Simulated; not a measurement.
A set of 12 reactions (substitution), with CCSD(T)/CBS values in kJ/mol:

```
                                                                                         reaction     ΔE
                                                        `C/C(=C/F)CF` + H–F → `C/C(F)=C\F` + `CF`   65.8
`C[SiH](N)C=N` + `[O]=[W]([OH])([Cl])([Cl])[Cl]` → `C[O][W](=[O])([Cl])([Cl])[Cl]` + `N=C[SiH2]N`   73.7
                                                       `O/C=C(\F)[TeH]` + H–F → `OC=C(F)F` + H₂Te   68.6
                                                  `OC/C=C/[SiH3]` + `CCN` → `CCNCO` + `C=C[SiH3]`   16.2
                           `[BH2][GeH]([CH3])[SiH3]` + `CB(O)O` → `COB(C)O` + `[BH2][GeH2][SiH3]`   70.6
                                           `C[Si](C)(F)P` + `N=C(O)O` → `COC(=N)O` + `C[SiH](F)P`   93.4
                                         `O=C(O)c1ccc(Cl)cc1` + CH₃OH → `COC(=O)O` + `Clc1ccccc1`  -13.6
                                                     `CC(F)CCF` + `OC[SeH]` → `C[Se]CO` + `FCCCF`   12.0
                                                      `OCBCF` + `C[SiH2]N` → `C[SiH2]NCF` + `BCO`   28.6
                                                                `C[Se]CF` + NH₃ → `C[Se]CN` + H–F  -22.3
                                       `B[NH][GaH][CH3]` + `C=C(F)S` → `C=C(F)SC` + `B[NH][GaH2]`   36.1
                                              `F[SiH2]C[SiH3]` + `SSS` → `[SiH3]CSSS` + `F[SiH3]`   53.4
```

Gas-phase electronic energies from the program, PBE0-D4/def2-TZVP geometries. CBS: MP2 limit from def2 TZ/QZ plus the TZ coupled-cluster correction, frozen cores. This one scheme is used for every species. Double bonds are as drawn, so ΔE can hold a change between cis and trans. DFT in def2-TZVPP. B3LYP here is the variant with VWN-RPA as its local correlation; programs differ in this. def2 core potentials past Kr. For Ga, Ge, Se, Te, W outer-core shells are correlated without core-valence functions, which leaves a few kJ/mol of doubt a bond. Scalar relativity is left out up to krypton. Each species was taken in one conformer, which may not be the lowest. Close contacts that the SMILES don't draw, and that count in the energies: B···O 1.70 Å in `OCBCF`; O···B 1.68 Å in `BCO`.

Q: Give the mean, mean absolute and largest difference (level minus CCSD(T)/CBS, kJ/mol) for: PBE-D4, r2SCAN-D4, PBE0-D4, B3LYP-D4, ωB97M-V, PBE, r2SCAN, PBE0, B3LYP, HF/def2-TZVPP, MP2/def2-TZVPP, SCS-MP2/def2-TZVPP, MP2/def2-QZVPP, SCS-MP2/def2-QZVPP. (An estimate is asked.)

A: Computed: 
```tsv
level	mean	mean absolute	largest
PBE-D4	-3.6	4.7	-16.3
r2SCAN-D4	-3.0	6.1	-22.2
PBE0-D4	-3.0	4.5	-19.5
B3LYP-D4	-5.3	6.7	-19.3
ωB97M-V	-2.8	6.2	-22.1
PBE	-4.1	6.3	-22.2
r2SCAN	-3.2	6.6	-23.6
PBE0	-3.5	6.1	-24.8
B3LYP	-6.0	9.4	-29.2
HF/def2-TZVPP	-9.9	14.6	-45.3
MP2/def2-TZVPP	0.4	3.4	7.2
SCS-MP2/def2-TZVPP	-3.0	3.2	-8.3
MP2/def2-QZVPP	1.8	4.4	11.0
SCS-MP2/def2-QZVPP	-1.5	1.8	-5.2
```

The largest T1 diagnostic in the set is 0.021, for `C[O][W](=[O])([Cl])([Cl])[Cl]` (customary mark 0.02).

CCSD(T)/CBS is a level of theory with its own doubt, and the functionals carry their triple-zeta basis error, so these figures describe this set and don't rank the functionals.

Wall-clock times of runs on species here (2 to 15 atoms): PBE-D4/def2-TZVPP single point (46 runs), 0.2 to 16 s each on 2 to 4 threads, plus one NVIDIA H100 GPU for 3 of the runs; B3LYP-D4/def2-TZVPP single point (46 runs), 0.25 to 16 s each on 2 to 4 threads, plus one NVIDIA H100 GPU for 3 of the runs; B97M-V/def2-TZVPP single point (42 runs), 0.45 to 16 s each on 2 to 4 threads, plus one NVIDIA H100 GPU for 3 of the runs; CCSD(T)/def2-QZVPP single point (7 runs), 0.75 to 87 s each on 2 threads, plus one NVIDIA H100 GPU for one of the runs; PBE0-D4/def2-TZVP relaxation (46 runs), 0.76 s to 4.4 min each on 2 to 4 threads, plus one NVIDIA H100 GPU for 3 of the runs; PBE0-D4/def2-TZVP vibrational analysis (42 runs), 1.2 s to 3.7 min each on 2 to 4 threads, plus one NVIDIA H100 GPU for 3 of the runs. They ran on various AMD EPYC, Arm Neoverse and Intel Xeon processors (where recorded). Some hosts and some GPUs were shared, so the times are rough. The program was a development build.
